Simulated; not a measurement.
Relaxation of ZrH3 (start shape: trigonal planar). Method: CCSD(T)/def2-TZVP with def2 ECPs, unrestricted, no frozen orbitals.

Input:
```yaml
crystal:
  periodic: [false, false, false]
  atoms:
    - { symbol: Zr, position_ang: [0.0, 0.0, 0.0] }
    - { symbol: H, position_ang: [2.0613, 0.0, 0.0] }
    - { symbol: H, position_ang: [-1.0306, 1.7851, 0.0] }
    - { symbol: H, position_ang: [-1.0306, -1.7851, 0.0] }
basis:
  gaussian: { orbitals: def2-TZVP }
correlation:
  method: ccsd_t
scf:
  omitted_lower_state_checks: [cluster_reference, increment]
magnetization:
  spin_polarized: true
  initial_magnetization: 1
relax:
  f_tol: 0.004
  max_steps: 150
  escape_saddle: false
```

Output:

```
[...]
perturbative tasks: 21952 of 31360
perturbative tasks: 23520 of 31360
perturbative tasks: 25088 of 31360
perturbative tasks: 26656 of 31360
perturbative tasks: 28224 of 31360
perturbative tasks: 29792 of 31360
perturbative correction -0.20990901 eV, -0.0077140139 hartree
the calculation of the forces begins
relax step   1: F+E_penalty+E_count = -1319.24788604 eV  Δ(F+E_penalty+E_count) = +0.000e0 eV  max|allowed force component| = 1.499e0 eV/Å  Δτ_max = 0.0000 Å  (259 SCF iters, accepted)
these checks for a lower state are left out or cut short: starts, cluster_reference, orbital_swaps, neighbouring_geometries, increment
integrals: 0.04 GiB planned
548 factors; integrals over basis functions are off by at most 1.6e-4 eV
mean field: 0.10 GiB planned
mean field -1311.40391336 eV, -48.1932049146 hartree, gradient 2.8e-6 eV, S^2 0.756079; 0 other end points of the search recorded, 0 dependent functions left out
reference -1311.40391336 eV, -48.1932049146 hartree; 8, 7 occupied and 50, 51 virtual orbitals, 548 factors
densities: 0.28 GiB planned
second order -7.41738373 eV of doubles, -0.00000000 eV of singles
coupled cluster: 0.22 GiB planned
cycle   1  -7.84535709 eV  change   -4.3e-1 eV  update   7.3e-2  0.11 s
cycle   2  -8.08451203 eV  change   -2.4e-1 eV  update   2.7e-2  0.11 s
cycle   3  -8.13260657 eV  change   -4.8e-2 eV  update   1.6e-2  0.10 s
cycle   4  -8.12764462 eV  change    5.0e-3 eV  update   6.6e-3  0.10 s
cycle   5  -8.12717302 eV  change    4.7e-4 eV  update   1.8e-3  0.11 s
cycle   6  -8.12778134 eV  change   -6.1e-4 eV  update   6.4e-4  0.10 s
cycle   7  -8.12789859 eV  change   -1.2e-4 eV  update   2.1e-4  0.11 s
cycle   8  -8.12795583 eV  change   -5.7e-5 eV  update   8.6e-5  0.11 s
cycle   9  -8.12795465 eV  change    1.2e-6 eV  update   3.7e-5  0.10 s
cycle  10  -8.12795017 eV  change    4.5e-6 eV  update   1.2e-5  0.10 s
cycle  11  -8.12795211 eV  change   -1.9e-6 eV  update   4.5e-6  0.10 s
cycle  12  -8.12795205 eV  change    5.1e-8 eV  update   1.7e-6  0.10 s
cycle  13  -8.12795201 eV  change    4.2e-8 eV  update   5.4e-7  0.10 s
cycle  14  -8.12795155 eV  change    4.7e-7 eV  update   2.0e-7  0.10 s
perturbative tasks: 0 of 31360
perturbative tasks: 1568 of 31360
perturbative tasks: 3136 of 31360
perturbative tasks: 4704 of 31360
perturbative tasks: 6272 of 31360
perturbative tasks: 7840 of 31360
perturbative tasks: 9408 of 31360
perturbative tasks: 10976 of 31360
perturbative tasks: 12544 of 31360
perturbative tasks: 14112 of 31360
perturbative tasks: 15680 of 31360
perturbative tasks: 17248 of 31360
perturbative tasks: 18816 of 31360
perturbative tasks: 20384 of 31360
perturbative tasks: 21952 of 31360
perturbative tasks: 23520 of 31360
perturbative tasks: 25088 of 31360
perturbative tasks: 26656 of 31360
perturbative tasks: 28224 of 31360
perturbative tasks: 29792 of 31360
perturbative correction -0.20293436 eV, -0.0074577000 hartree
the calculation of the forces begins
relax step   2: F+E_penalty+E_count = -1319.73479927 eV  Δ(F+E_penalty+E_count) = -4.869e-1 eV  max|allowed force component| = 8.422e-3 eV/Å  Δτ_max = 0.1950 Å  (39 SCF iters, accepted)
these checks for a lower state are left out or cut short: starts, cluster_reference, orbital_swaps, neighbouring_geometries, increment
integrals: 0.04 GiB planned
548 factors; integrals over basis functions are off by at most 1.6e-4 eV
mean field: 0.10 GiB planned
mean field -1311.40478968 eV, -48.1932371185 hartree, gradient 2.0e-6 eV, S^2 0.756086; 0 other end points of the search recorded, 0 dependent functions left out
reference -1311.40478968 eV, -48.1932371185 hartree; 8, 7 occupied and 50, 51 virtual orbitals, 548 factors
densities: 0.28 GiB planned
second order -7.41620153 eV of doubles, -0.00000000 eV of singles
coupled cluster: 0.22 GiB planned
cycle   1  -7.84433893 eV  change   -4.3e-1 eV  update   7.3e-2  0.15 s
cycle   2  -8.08358423 eV  change   -2.4e-1 eV  update   2.7e-2  0.14 s
cycle   3  -8.13172694 eV  change   -4.8e-2 eV  update   1.6e-2  0.15 s
cycle   4  -8.12676929 eV  change    5.0e-3 eV  update   6.6e-3  0.14 s
cycle   5  -8.12629789 eV  change    4.7e-4 eV  update   1.8e-3  0.14 s
cycle   6  -8.12690780 eV  change   -6.1e-4 eV  update   6.5e-4  0.15 s
cycle   7  -8.12702475 eV  change   -1.2e-4 eV  update   2.1e-4  0.13 s
cycle   8  -8.12708227 eV  change   -5.8e-5 eV  update   8.6e-5  0.14 s
cycle   9  -8.12708120 eV  change    1.1e-6 eV  update   3.7e-5  0.15 s
cycle  10  -8.12707647 eV  change    4.7e-6 eV  update   1.2e-5  0.15 s
cycle  11  -8.12707875 eV  change   -2.3e-6 eV  update   4.5e-6  0.14 s
cycle  12  -8.12707860 eV  change    1.5e-7 eV  update   1.7e-6  0.14 s
cycle  13  -8.12707847 eV  change    1.3e-7 eV  update   5.4e-7  0.14 s
cycle  14  -8.12707794 eV  change    5.3e-7 eV  update   2.1e-7  0.14 s
perturbative tasks: 0 of 31360
perturbative tasks: 1568 of 31360
perturbative tasks: 3136 of 31360
perturbative tasks: 4704 of 31360
perturbative tasks: 6272 of 31360
perturbative tasks: 7840 of 31360
perturbative tasks: 9408 of 31360
perturbative tasks: 10976 of 31360
perturbative tasks: 12544 of 31360
perturbative tasks: 14112 of 31360
perturbative tasks: 15680 of 31360
perturbative tasks: 17248 of 31360
perturbative tasks: 18816 of 31360
perturbative tasks: 20384 of 31360
perturbative tasks: 21952 of 31360
perturbative tasks: 23520 of 31360
perturbative tasks: 25088 of 31360
perturbative tasks: 26656 of 31360
perturbative tasks: 28224 of 31360
perturbative tasks: 29792 of 31360
perturbative correction -0.20294128 eV, -0.0074579546 hartree
the calculation of the forces begins
relax step   3: F+E_penalty+E_count = -1319.73480889 eV  Δ(F+E_penalty+E_count) = -9.628e-6 eV  max|allowed force component| = 1.061e-3 eV/Å  Δτ_max = 0.0009 Å  (30 SCF iters, accepted)
these checks for a lower state are left out or cut short: cluster_reference, increment
integrals: 0.04 GiB planned
548 factors; integrals over basis functions are off by at most 1.6e-4 eV
mean field: 0.10 GiB planned
mean field evaluation 96: about -1311.1310 eV, gradient 5.6e0 eV
mean field evaluation 128: about -1310.9754 eV, gradient 6.5e-1 eV
mean field -1311.40478968 eV, -48.1932371185 hartree, gradient 2.0e-6 eV, S^2 0.756086; 11 other end points of the search recorded, 0 dependent functions left out
reference -1311.40478968 eV, -48.1932371185 hartree; 8, 7 occupied and 50, 51 virtual orbitals, 548 factors
densities: 0.28 GiB planned
second order -7.41620153 eV of doubles, -0.00000000 eV of singles
coupled cluster: 0.22 GiB planned
cycle   1  -7.84433893 eV  change   -4.3e-1 eV  update   7.3e-2  0.22 s
cycle   2  -8.08358423 eV  change   -2.4e-1 eV  update   2.7e-2  0.23 s
cycle   3  -8.13172694 eV  change   -4.8e-2 eV  update   1.6e-2  0.21 s
cycle   4  -8.12676929 eV  change    5.0e-3 eV  update   6.6e-3  0.22 s
cycle   5  -8.12629789 eV  change    4.7e-4 eV  update   1.8e-3  0.21 s
cycle   6  -8.12690780 eV  change   -6.1e-4 eV  update   6.5e-4  0.22 s
cycle   7  -8.12702475 eV  change   -1.2e-4 eV  update   2.1e-4  0.21 s
cycle   8  -8.12708227 eV  change   -5.8e-5 eV  update   8.6e-5  0.21 s
cycle   9  -8.12708119 eV  change    1.1e-6 eV  update   3.7e-5  0.22 s
cycle  10  -8.12707647 eV  change    4.7e-6 eV  update   1.2e-5  0.20 s
cycle  11  -8.12707877 eV  change   -2.3e-6 eV  update   4.5e-6  0.20 s
cycle  12  -8.12707860 eV  change    1.6e-7 eV  update   1.7e-6  0.20 s
cycle  13  -8.12707847 eV  change    1.4e-7 eV  update   5.4e-7  0.21 s
cycle  14  -8.12707787 eV  change    6.0e-7 eV  update   2.1e-7  0.20 s
perturbative tasks: 0 of 31360
perturbative tasks: 1568 of 31360
perturbative tasks: 3136 of 31360
perturbative tasks: 4704 of 31360
perturbative tasks: 6272 of 31360
perturbative tasks: 7840 of 31360
perturbative tasks: 9408 of 31360
perturbative tasks: 10976 of 31360
perturbative tasks: 12544 of 31360
perturbative tasks: 14112 of 31360
perturbative tasks: 15680 of 31360
perturbative tasks: 17248 of 31360
perturbative tasks: 18816 of 31360
perturbative tasks: 20384 of 31360
perturbative tasks: 21952 of 31360
perturbative tasks: 23520 of 31360
perturbative tasks: 25088 of 31360
perturbative tasks: 26656 of 31360
perturbative tasks: 28224 of 31360
perturbative tasks: 29792 of 31360
perturbative correction -0.20294128 eV, -0.0074579544 hartree
the calculation of the forces begins
mean field evaluation 160: about -1311.4053 eV, gradient 1.9e-2 eV
Total energy: -1319.73480882 eV, -48.4993596757 hartree
Atom 0 at     0.000009     0.000000     0.000000 Å, force     0.000150     0.000000     0.000000 eV/Å
Atom 1 at     1.867167     0.000000    -0.000000 Å, force    -0.001061     0.000000     0.000000 eV/Å
Atom 2 at    -0.933538     1.617022    -0.000000 Å, force     0.000455    -0.000903     0.000000 eV/Å
Atom 3 at    -0.933538    -1.617022    -0.000000 Å, force     0.000455     0.000903    -0.000000 eV/Å
Dipole moment:    -0.000017     0.000000    -0.000000 e Å
Checks for a lower state left out: cluster_reference, increment
```

Vibrations at the relaxed geometry, end of the output:

```
perturbative tasks: 12544 of 31360
perturbative tasks: 14112 of 31360
perturbative tasks: 15680 of 31360
perturbative tasks: 17248 of 31360
perturbative tasks: 18816 of 31360
perturbative tasks: 20384 of 31360
perturbative tasks: 21952 of 31360
perturbative tasks: 23520 of 31360
perturbative tasks: 25088 of 31360
perturbative tasks: 26656 of 31360
perturbative tasks: 28224 of 31360
perturbative tasks: 29792 of 31360
perturbative correction -0.20293729 eV, -0.0074578080 hartree
the calculation of the forces begins
Total energy: -1319.73480891 eV, -48.4993596791 hartree
Atom 0 at     0.000009     0.000000     0.000000 Å, force     0.000150     0.000000     0.000000 eV/Å
Atom 1 at     1.867167     0.000000     0.000000 Å, force    -0.001061    -0.000000    -0.000000 eV/Å
Atom 2 at    -0.933538     1.617022     0.000000 Å, force     0.000456    -0.000903     0.000000 eV/Å
Atom 3 at    -0.933538    -1.617022     0.000000 Å, force     0.000456     0.000903     0.000000 eV/Å
Dipole moment:    -0.000017    -0.000000     0.000000 e Å
Vibrations: 24.12 650.65 650.66 1663.37 1663.39 1690.87 cm⁻¹, zero-point energy 0.393220 eV
Checks for a lower state left out: cluster_reference, increment
```

Outcome: the intended bonds are there, in a shape that is trigonal planar; minimum. Frozen orbitals beyond the core potentials: 0. Spin–orbit coupling is left out, which matters for heavy atoms. The multiplicity was held at 2; other spin states were not compared, and one may lie lower. <S²> of the reference = 0.76. Bonds are judged by distance (1.2 times the sum of covalent radii, 1.32 for bridging hydrogen, 1.5 where pieces are held stiffly; atoms across a flat four-ring of two O, N, S or halogen bridges, and doubly bridged s-block atoms, are not joined).
